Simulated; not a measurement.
The hassium ion Hs+, 107 electrons, occupied as [Rn] 5f14 6d5 7s2.

Method: scalar-relativistic Kohn-Sham, revPBE, spin-polarised, spherical densities, finite nucleus; open shells are filled with parallel spins first (spin-orbit coupling, left out, can overturn this in heavy ions); Fermi nuclear charge, rms radius 5.97 fm (estimated from 0.836 A^(1/3) + 0.57 fm); computed with a radial shooting solver on a logarithmic mesh with Libxc functionals.

Energy parts (hartree):
part                        energy
total                  -42525.7597
kinetic                 54617.9447
electron-nucleus      -111805.2417
Hartree                 15298.5677
exchange-correlation     -637.0303

Orbitals (lengths in bohr, moments of r in powers of bohr; r(90%) holds 90 % of the orbital's charge):
| orbital | occ. | eigenvalue (hartree) | r(90%) | <r^4> | <1/r> | <r> |
|---|---|---|---|---|---|---|
| 1s down | 1 | -6399.442 | 0.0199 | 7.842e-08 | 170.6 | 0.01051 |
| 1s up | 1 | -6399.442 | 0.0199 | 7.842e-08 | 170.6 | 0.01051 |
| 2s up | 1 | -1279.896 | 0.0696 | 9.792e-06 | 40.31 | 0.04408 |
| 2s down | 1 | -1279.891 | 0.0696 | 9.792e-06 | 40.31 | 0.04408 |
| 2p up | 3 | -986.2494 | 0.0717 | 0.00001107 | 29.84 | 0.04359 |
| 2p down | 3 | -986.2448 | 0.0717 | 0.00001107 | 29.84 | 0.04359 |
| 3s up | 1 | -339.5541 | 0.169 | 0.0003466 | 14.50 | 0.1147 |
| 3s down | 1 | -339.5524 | 0.169 | 0.0003466 | 14.50 | 0.1147 |
| 3p up | 3 | -260.7435 | 0.185 | 0.0004873 | 11.65 | 0.1231 |
| 3p down | 3 | -260.7418 | 0.185 | 0.0004873 | 11.65 | 0.1231 |
| 3d up | 5 | -209.0571 | 0.175 | 0.0003890 | 10.56 | 0.1133 |
| 3d down | 5 | -209.0538 | 0.175 | 0.0003890 | 10.56 | 0.1133 |
| 4s up | 1 | -95.00438 | 0.350 | 0.006528 | 6.352 | 0.2449 |
| 4s down | 1 | -95.00041 | 0.350 | 0.006528 | 6.352 | 0.2449 |
| 4p up | 3 | -69.45766 | 0.392 | 0.01018 | 5.268 | 0.2720 |
| 4p down | 3 | -69.45417 | 0.392 | 0.01018 | 5.268 | 0.2719 |
| 4d up | 5 | -49.76640 | 0.413 | 0.01240 | 4.727 | 0.2808 |
| 4d down | 5 | -49.76215 | 0.413 | 0.01240 | 4.727 | 0.2808 |
| 4f up | 7 | -30.92358 | 0.408 | 0.01162 | 4.376 | 0.2679 |
| 4f down | 7 | -30.91953 | 0.408 | 0.01162 | 4.376 | 0.2679 |
| 5s up | 1 | -23.79994 | 0.686 | 0.09798 | 2.989 | 0.4875 |
| 5s down | 1 | -23.79002 | 0.686 | 0.09801 | 2.989 | 0.4875 |
| 5p up | 3 | -15.40591 | 0.793 | 0.1748 | 2.477 | 0.5601 |
| 5p down | 3 | -15.39763 | 0.793 | 0.1748 | 2.476 | 0.5602 |
| 5d up | 5 | -8.37985 | 0.920 | 0.3123 | 2.104 | 0.6369 |
| 5d down | 5 | -8.37214 | 0.919 | 0.3110 | 2.104 | 0.6367 |
| 6s up | 1 | -4.21835 | 1.45 | 1.963 | 1.315 | 1.028 |
| 6s down | 1 | -4.17540 | 1.44 | 1.904 | 1.326 | 1.021 |
| 6p up | 3 | -2.12104 | 1.86 | 5.208 | 1.006 | 1.295 |
| 6p down | 3 | -2.03492 | 1.84 | 5.013 | 1.020 | 1.282 |
| 5f up | 7 | -1.94276 | 1.23 | 1.030 | 1.624 | 0.8037 |
| 5f down | 7 | -1.92287 | 1.22 | 0.9789 | 1.633 | 0.7974 |
| 7s up | 1 | -0.60670 | 3.68 | 80.34 | 0.4948 | 2.559 |
| 6d up | 5 | -0.55887 | 2.92 | 31.95 | 0.6601 | 1.935 |
| 7s down | 1 | -0.51506 | 3.91 | 100.9 | 0.4699 | 2.683 |
| 6d down | 0 | -0.44500 | 3.07 | 39.83 | 0.6498 | 1.993 |
| 7p up | 0 | -0.27646 | 5.48 | 380.5 | 0.3354 | 3.720 |
| 7p down | 0 | -0.23502 | 5.98 | 538.7 | 0.3050 | 4.040 |

The highest occupied level is 7s down at -14.015 eV. Spin moment in Bohr magnetons: 5. The electron density at the nucleus is 2.823e+07 e/bohr^3 (large components only). Summed over all electrons, <r^2> = 71.41 bohr^2, which gives a Langevin (diamagnetic) susceptibility term of -56.6 x 10^-6 cm^3/mol. The density falls to 0.001 e/bohr^3 at r = 4.29 bohr.

Timing: the calculation behind this took 0.54 s of wall time on one thread of Arm Neoverse N1. The host was shared, so the time is rough.
